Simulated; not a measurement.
Results of a calculation; reference values are marked as such.
The protactinium ion Pa5+, configuration [Hg] 6p5.75 5f0.25 (fractional occupations, a model configuration).

Level of theory: Dirac Kohn-Sham, Wu-Cohen GGA, spin-unpolarised, spherical densities, finite nucleus; open shells are shared between the two j in proportion to 2j + 1; Fermi nuclear charge, rms radius 5.6995 fm (a radial shooting solver on a logarithmic mesh with Libxc functionals).

Energy parts (eV):
| part | energy |
|---|---|
| total | -742340.13 |
| kinetic | 902684.98 |
| electron-nucleus | -1905234.31 |
| Hartree | 272873.69 |
| exchange-correlation | -12664.48 |

Orbitals (lengths in bohr, moments of r in powers of bohr; r(90%) holds 90 % of the orbital's charge):
| orbital | occ. | eigenvalue (eV) | r(90%) | small-component weight |
|---|---|---|---|---|
| 1s1/2 | 2 | -112674.7 | 0.0257 | 1.24e-01 |
| 2s1/2 | 2 | -21002.17 | 0.0909 | 2.92e-02 |
| 2p1/2 | 2 | -20268.28 | 0.0788 | 2.93e-02 |
| 2p3/2 | 4 | -16643.20 | 0.0922 | 2.49e-02 |
| 3s1/2 | 2 | -5322.467 | 0.221 | 1.00e-02 |
| 3p1/2 | 2 | -4984.065 | 0.213 | 9.96e-03 |
| 3p3/2 | 4 | -4151.375 | 0.238 | 8.66e-03 |
| 3d3/2 | 4 | -3604.947 | 0.213 | 8.56e-03 |
| 3d5/2 | 6 | -3434.974 | 0.220 | 8.23e-03 |
| 4s1/2 | 2 | -1386.548 | 0.467 | 3.61e-03 |
| 4p1/2 | 2 | -1233.709 | 0.470 | 3.51e-03 |
| 4p3/2 | 4 | -1017.771 | 0.521 | 3.01e-03 |
| 4d3/2 | 4 | -771.4568 | 0.531 | 2.80e-03 |
| 4d5/2 | 6 | -731.6096 | 0.546 | 2.68e-03 |
| 4f5/2 | 6 | -408.2581 | 0.559 | 2.34e-03 |
| 4f7/2 | 8 | -397.9822 | 0.566 | 2.29e-03 |
| 5s1/2 | 2 | -347.5190 | 0.963 | 1.15e-03 |
| 5p1/2 | 2 | -288.5001 | 1.01 | 1.06e-03 |
| 5p3/2 | 4 | -237.9017 | 1.12 | 8.89e-04 |
| 5d3/2 | 4 | -150.8168 | 1.28 | 7.04e-04 |
| 5d5/2 | 6 | -143.2551 | 1.32 | 6.68e-04 |
| 5f5/2 | 0.107143 | -52.8787 | 2.02 | 3.32e-04 |
| 5f7/2 | 0.142857 | -51.9395 | 2.06 | 3.22e-04 |
| 6s1/2 | 2 | -95.1580 | 2.05 | 3.03e-04 |
| 6p1/2 | 1.91667 | -77.0095 | 2.25 | 2.55e-04 |
| 6p3/2 | 3.83333 | -67.1249 | 2.49 | 2.12e-04 |
| 6d3/2 | 0 | -43.7803 | 3.15 | 1.40e-04 |
| 6d5/2 | 0 | -42.5851 | 3.23 | 1.34e-04 |
| 7s1/2 | 0 | -38.6904 | 4.04 | 9.45e-05 |

The highest occupied level is 5f7/2 at -51.940 eV. The electron density at the nucleus is 5.719e+06 e/bohr^3. The density falls to 0.001 e/bohr^3 at r = 3.33 bohr.

The calculation behind this took 0.22 s (wall time) on one thread (processor not recorded).
